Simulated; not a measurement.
All-electron atom: the rubidium ion Rb+ in [Ar] 3d9.75 4s2 4p6 5s0.25 (fractional occupations, a model configuration).

Method: scalar-relativistic Kohn-Sham, MS2 meta-GGA, spin-polarised, spherical densities, finite nucleus; open shells are filled with parallel spins first (spin-orbit coupling, left out, can overturn this in heavy ions); meta-GGA in the generalised Kohn-Sham scheme; Fermi nuclear charge, rms radius 4.2036 fm; computed with a radial shooting solver on a logarithmic mesh with Libxc functionals.

Energy parts (eV):
part                       energy
total                  -81092.520
kinetic                 83054.712
electron-nucleus      -195063.129
Hartree                 33645.325
exchange-correlation    -2729.428

Orbitals (lengths in bohr, moments of r in powers of bohr; <r^-3> diverges for s and p1/2; r(90%) holds 90 % of the orbital's charge):
| orbital | occ. | eigenvalue (eV) | <1/r> | <r^-3> | r(90%) | <r> |
|---|---|---|---|---|---|---|
| 1s up | 1 | -15068.15 | 37.89 | - | 0.0720 | 0.04027 |
| 1s down | 1 | -15068.14 | 37.89 | - | 0.0720 | 0.04027 |
| 2s up | 1 | -2030.084 | 8.450 | - | 0.274 | 0.1775 |
| 2s down | 1 | -2029.869 | 8.451 | - | 0.274 | 0.1775 |
| 2p up | 3 | -1796.837 | 8.237 | 1641 | 0.253 | 0.1551 |
| 2p down | 3 | -1796.643 | 8.238 | 1642 | 0.253 | 0.1551 |
| 3s up | 1 | -314.4526 | 2.820 | - | 0.752 | 0.5075 |
| 3s down | 1 | -313.9266 | 2.819 | - | 0.752 | 0.5077 |
| 3p up | 3 | -238.8522 | 2.662 | 249.5 | 0.784 | 0.5162 |
| 3p down | 3 | -238.3291 | 2.661 | 249.3 | 0.784 | 0.5164 |
| 3d up | 5 | -115.5853 | 2.401 | 31.13 | 0.847 | 0.5216 |
| 3d down | 4.75 | -115.0562 | 2.399 | 31.09 | 0.848 | 0.5221 |
| 4s up | 1 | -40.8099 | 0.9199 | - | 2.12 | 1.443 |
| 4s down | 1 | -40.7538 | 0.9185 | - | 2.12 | 1.445 |
| 4p up | 3 | -23.9473 | 0.7866 | 24.77 | 2.51 | 1.673 |
| 4p down | 3 | -23.8871 | 0.7867 | 24.75 | 2.51 | 1.671 |
| 5s up | 0.25 | -6.4766 | 0.2795 | - | 6.54 | 4.472 |

The highest occupied level is 5s up at -6.477 eV. The electron density at the nucleus is 5.58e+04 e/bohr^3 (large components only). The spin density at the nucleus is 1.102 e/bohr^3 (1s -0.036, 2s -0.626, 3s 0.414, 4s 0.203, 5s 1.147). Summed over all electrons, <r^2> = 35.67 bohr^2, which gives a Langevin (diamagnetic) susceptibility term of -28.2 x 10^-6 cm^3/mol.

Cost: the calculation behind this took 0.18 s of wall time on one thread (processor not recorded).
